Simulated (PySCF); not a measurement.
Structure problem from calculated spectra and properties.

Elements present: C, H and Si. Monoisotopic mass: 102.0865 u.

| Property | Result |
| --- | --- |
| 13C NMR | chemical shifts (computed TMS as zero) by class: 12.1 (1 C), 9.8 (1 C), -2.3 (3 C) ppm [GIAO B3LYP/pcSseg-1] |
| XPS | Si2p3/2 105.6, C1s 289.7, C1s 289.8 (×3), C1s 290.4, Si1s 1845.4 eV [ΔSCF SCAN, pcX-2 on the ionised atom, pcseg-1 elsewhere, spin-free X2C, 2p3/2 from a spin–orbit splitting computed afterwards within the 2p shell] |
| 1H NMR | chemical shifts (computed TMS as zero) by class: 0.98 (3 H), 0.38 (2 H), -0.02 (9 H) ppm [GIAO B3LYP/pcSseg-1] |
| Triplet | lowest triplet excitation (Tamm–Dancoff): 7.41 eV [TDA CAM-B3LYP/def2-SVPD] |
| UV, strongest line | among the 10 lowest singlet transitions: S2 at 8.01 eV (155 nm, f = 0.080) [TDDFT CAM-B3LYP/def2-SVPD] |
| Rotational structure | rotational constants A, B, C: 3.016, 1.845, 1.842 GHz [PBE0-D3(BJ)/def2-SVP] |

Gas-phase values; electronic properties from PySCF, density fitting. Levels stand in brackets. Isolated species at its PBE0-D3(BJ)/def2-SVP geometry, gas phase. NMR classes are plain means over equivalent atoms (diastereotopic ones count apart unless rotation or inversion swaps them), as if these changed places fast.

**Question.** Which formula fits the mass and the elements?

**Answer.** C5H14Si (calculated 102.0865). No other formula that holds each of these elements comes within 0.0003 u with a fitting electron parity and a possible valence count.

**Question.** Give a SMILES that accounts for the data.

**Answer.** 5 carbons fall into 3 classes; from least to most shielded: carbon bonded to C, Si and 2 H (12.1 ppm), carbon bonded to C and 3 H (9.8 ppm), carbon bonded to Si and 3 H (-2.3 ppm, 3 C, up to 2.5 ppm apart in this geometry). Hydrogen classes from least to most shielded: 3 H on a carbon bonded to C and 3 H (0.98 ppm), 2 H on a carbon bonded to C, Si and 2 H (0.38 ppm), 9 H on 3 like atoms (carbon bonded to Si and 3 H) (-0.02 ppm). The core levels belong to: Si2p3/2 105.6 eV, silicon bonded to 4 C; C1s 289.7 eV, carbon bonded to C, Si and 2 H; C1s 289.8 eV, carbon bonded to Si and 3 H; C1s 290.4 eV, carbon bonded to C and 3 H; Si1s 1845.4 eV, silicon bonded to 4 C. One atom of each topological class was ionised and stands for its class. By its constants the optimised geometry is a nearly prolate symmetric top. Structure: SiEtMe3, `CC[Si](C)(C)C`. Computed isomers that give other values at the same levels: `CCCCC[SiH3]` (core binding energies: Si2p3/2 106.5, C1s 290.1, C1s 290.3, C1s 290.5, C1s 290.5, C1s 290.5, Si1s 1846.2 eV); `[H][Si]([H])(C)C(C)(C)C` (core binding energies: Si2p3/2 106.0, C1s 290.0, C1s 290.1, C1s 290.3 (×3), Si1s 1845.8 eV). The assignments are read from this structure; whether some other isomer fits the data as well wasn't checked.

Timing: 6 timed runs behind this (inputs of 20 atoms) needed 59 s to 3.3 min of wall time each (median 1.9 min), on one thread of Arm Neoverse V1 or Intel Xeon at 2.5 GHz. For example: B3LYP/pcSseg-1 NMR shielding, 59 s; TDDFT CAM-B3LYP/def2-SVPD, 2.7 min; PBE0-D3(BJ)/def2-SVP geometry optimisation, 3.3 min. Each time covers all that its run computed. The hosts were shared, so the times are rough.
